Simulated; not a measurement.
Pulling on the Bi1–H2 bond in BiFH2 (SMILES [F][BiH2]) (multiplicity 1 held, fragments rigid). Energies count from the point at 1.806 Å.
Geometry at that point (charge 0, multiplicity 1):
```xyz
4

Bi    -0.09774    -0.11515     0.12284
H     -1.57782     0.18334    -0.86817
H      0.32388    -1.51079    -0.94311
F      1.04071     1.20944    -0.93164
```

Restricted levels (R-, RO-) in cc, def2 and unpolarised 6-31G sets keep to the state of the molecule at rest. Active spaces are followed from a long bond inwards. Levels need not reach the same state.

Correlated levels freeze the cores. Filled d and f shells under p-block atoms count as core.

Programs: an electronic-structure code (Gaussian orbitals). Each number belongs to the level named beside it. In def2 rows elements past Kr take small-core potentials, without spin–orbit coupling.

R-PBE/def2-TZVPP gives 89.62 kcal/mol for the energy at R = 5.779 Å.

Question: Predict the shift from PBE, with its sign, for: R-r2SCAN/def2-TZVPP, R-B3LYP/def2-TZVPP, R-wB97X-V/def2-TZVPP, R-MP2/def2-TZVPP, R-CCSD(T)/def2-TZVPP, SC-NEVPT2 on CASSCF(2,2)/def2-TZVPP, FIC-MRCISD+Q on CASSCF(2,2)/def2-TZVPP.

Answer: R-r2SCAN/def2-TZVPP 8.18; R-B3LYP/def2-TZVPP 10.44; R-wB97X-V/def2-TZVPP 44.97; R-MP2/def2-TZVPP -11.46; R-CCSD(T)/def2-TZVPP -38.50; SC-NEVPT2 on CASSCF(2,2)/def2-TZVPP -30.74; FIC-MRCISD+Q on CASSCF(2,2)/def2-TZVPP -27.63 kcal/mol. 3 of 7 lie above PBE; the widest gap is to R-wB97X-V/def2-TZVPP. Restricted coupled cluster breaks down on a bond stretched this far: the R-CCSD(T) value, which falls below both multireference ones, reflects a failure of the method and is not the bond's true energy.

Doubts at one or more of the structures used: a restricted determinant that unrestricted orbitals would lower (R-PBE/def2-TZVPP, R-r2SCAN/def2-TZVPP, R-B3LYP/def2-TZVPP, R-wB97X-V/def2-TZVPP, R-MP2/def2-TZVPP, R-CCSD(T)/def2-TZVPP); other coupled-cluster roots lie near (R-CCSD(T)/def2-TZVPP); T1 above 0.05 (R-CCSD(T)/def2-TZVPP).

The program is a code for electronic structure.
